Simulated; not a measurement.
Values are calculated unless marked as measured or tabulated.
All-electron atom: Au3+ in [Xe] 4f14 5d8. Level of theory: non-relativistic Kohn-Sham, LDA (Slater exchange, Perdew-Wang correlation), spin-unpolarised, spherical densities, point nucleus; relativity is left out, which matters for an element this heavy (a radial shooting solver on a logarithmic mesh with Libxc functionals).

Unscreened Slater integrals over Kohn-Sham orbitals (hartree).

F0(5d,5d): 0.63778
F2(5d,5d): 0.33348
F4(5d,5d): 0.22203
F0(5d,5p): 0.70914
F2(5d,5p): 0.36137
G1(5d,5p): 0.44746
G3(5d,5p): 0.27765
F0(5d,5s): 0.72831
G2(5d,5s): 0.32747
F0(5d,4f): 0.82405
F2(5d,4f): 0.19217
F4(5d,4f): 0.089127
G1(5d,4f): 0.058756
G3(5d,4f): 0.057295
G5(5d,4f): 0.046392
F0(5p,5p): 0.81476
F2(5p,5p): 0.43969
F0(5p,5s): 0.84573
G1(5p,5s): 0.58508
F0(5p,4f): 1.0132
F2(5p,4f): 0.29721
G2(5p,4f): 0.10114
G4(5p,4f): 0.088413
F0(5s,5s): 0.88122
F0(5s,4f): 1.0806
G3(5s,4f): 0.11327
F0(4f,4f): 1.8780
F2(4f,4f): 0.93849
F4(4f,4f): 0.59888
F6(4f,4f): 0.43385

Derived for the open shells (J is the average intra-shell exchange parameter used in DFT+U). 5d: Racah B = F2/49 - 5 F4/441 = 0.004288 hartree, C = 35 F4/441 = 0.01762 hartree, C/B = 4.11, F4/F2 = 0.666, J = (F2 + F4)/14 = 0.03968 hartree.

Run time: the calculation behind this took 0.15 s of wall time on one thread of Arm Neoverse N1. The host was shared with other jobs, which can slow a run.
